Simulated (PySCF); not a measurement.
An element was calculated at UHF (PySCF 2.14, ECP, a double-zeta basis, no spin-orbit coupling), in the ground configurations that NIST lists.

| Property | Result |
| --- | --- |
| electron affinity | 0.935 eV |
| first ionisation energy | 7.238 eV |
| second ionisation energy | 17.463 eV |
| third ionisation energy | 25.566 eV |
| polarisability of the atom | 43.2 bohr³ |

Which element is it?

Polonium (Po, Z = 84), in aug-cc-pwCVDZ-PP with ECP60MDF. NIST lists 8.418, 19.3 ± 1.7, 27.3 ± 0.7 eV for these ionisation energies.
